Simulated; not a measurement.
A set of 12 reactions (ligand exchange), with CCSD(T)/CBS values in kJ/mol:

```csv
reaction,ΔE
`[SiH3]C1[SiH2][Te]1` + `N=C(N)O` → `N=C(N)O[SiH3]` + `C1[SiH2][Te]1`,-60.4
`FB[SiH2]Cl` + `C[SeH]` → `C[Se][SiH2]Cl` + `BF`,-98.9
`[CH3][Al]([Cl])[Cl]` + NH₃ → `[NH2][Al]([Cl])[Cl]` + CH₄,-91.2
`O=[CH][GeH2][Cl]` + `OC(F)(F)F` → `FC(F)(F)[O][GeH2][Cl]` + `C=O`,-56.8
`BSB(O)Cl` + NH₃ → `NB(O)Cl` + `BS`,-68.1
`[SiH3][CH]1[NH][GeH2]1` + `BN[SiH2]C` → `BN([SiH3])[SiH2]C` + `[CH2]1[NH][GeH2]1`,-36.5
`C=C(S)[SiH2][SiH3]` + `NCF` → `FCN[SiH2][SiH3]` + `C=CS`,-31.2
`CO[Si]O` + `CNC` → `CN(C)[Si]O` + CH₃OH,41.1
`[AsH2][InH2]` + `[SiH3]N[SiH3]` → `[SiH3][N]([SiH3])[InH2]` + `[AsH3]`,26.1
`O[SiH2][NH][AlH2]` + `N[SiH2][AlH2]` → `O[SiH2]N[SiH2][AlH2]` + `[NH2][AlH2]`,-5.0
`F[SiH2]C[SiH3]` + `BC(=C)O` → `BC(=C)O[SiH2]F` + `C[SiH3]`,-88.5
`C=C(S)[SiH2][SiH3]` + `NC(N)O` → `NC(O)N[SiH3]` + `C=C([SiH3])S`,-42.7
```

Program: an electronic-structure code. Geometries: PBE0-D4/def2-TZVP. ΔE: electronic, gas phase. CBS: MP2 limit from def2 TZ/QZ plus the TZ coupled-cluster correction, frozen cores. This one scheme is used for every species. Functionals use def2-TZVPP. B3LYP here is the variant with VWN-RPA as its local correlation; programs differ in this. Elements past krypton have def2 core potentials. For As, Ge, In, Se, Te outer-core shells are correlated without core-valence functions, which leaves a few kJ/mol of doubt a bond. Scalar relativity is left out up to krypton. Each species was taken in one conformer, which may not be the lowest.

**Question.** Give the mean, mean absolute and largest difference (level minus CCSD(T)/CBS, kJ/mol) for: PBE0-D4, ωB97M-V, B2PLYP, PBE, r2SCAN, PBE0, B3LYP, HF/def2-TZVPP, MP2/def2-TZVPP, CCSD/def2-TZVPP, CCSD(T)/def2-TZVPP, SCS-MP2/def2-QZVPP, MP2/CBS(def2), CCSD/CBS(def2). (An estimate is asked.)

**Answer.** The program gave:
| level | mean | mean absolute | largest |
| --- | --- | --- | --- |
| PBE0-D4 | 5.4 | 6.1 | 15.4 |
| ωB97M-V | 0.2 | 3.1 | 9.1 |
| B2PLYP | -0.6 | 4.4 | 10.5 |
| PBE | 8.5 | 8.8 | 17.8 |
| r2SCAN | 2.0 | 3.7 | 10.7 |
| PBE0 | 6.2 | 7.1 | 20.7 |
| B3LYP | 1.3 | 7.3 | 19.8 |
| HF/def2-TZVPP | -5.4 | 14.0 | 23.7 |
| MP2/def2-TZVPP | -1.9 | 2.9 | -8.3 |
| CCSD/def2-TZVPP | -1.2 | 3.7 | 7.5 |
| CCSD(T)/def2-TZVPP | -0.5 | 1.6 | 5.6 |
| SCS-MP2/def2-QZVPP | -3.1 | 3.5 | -10.0 |
| MP2/CBS(def2) | -1.4 | 3.3 | -14.0 |
| CCSD/CBS(def2) | -0.6 | 2.3 | 4.4 |

The largest T1 diagnostic in the set is 0.015, for `C=O` (customary mark 0.02).

CCSD(T)/CBS is a level of theory with its own doubt, and the functionals carry their triple-zeta basis error, so these figures describe this set and don't rank the functionals.

Wall times of runs on species here (4 to 15 atoms): PBE0-D4/def2-TZVPP single point (46 runs), 0.25 to 15 s each on 2 to 4 threads, plus one NVIDIA H100 GPU for 2 of the runs; wB97M-V/def2-TZVPP single point (46 runs), 0.9 to 36 s each on 2 to 4 threads, plus one NVIDIA H100 GPU for 2 of the runs; PBE0-D4/def2-TZVP relaxation (46 runs), 0.85 to 92 s each on 2 to 4 threads, plus one NVIDIA H100 GPU for 2 of the runs; PBE0-D4/def2-TZVP vibrational analysis (39 runs), 1.7 s to 6.5 min each on 2 to 4 threads, plus one NVIDIA H100 GPU for one of the runs. They ran on various AMD EPYC, Arm Neoverse and Intel Xeon processors (where recorded). Some hosts and some GPUs were shared, and the program was a development build.
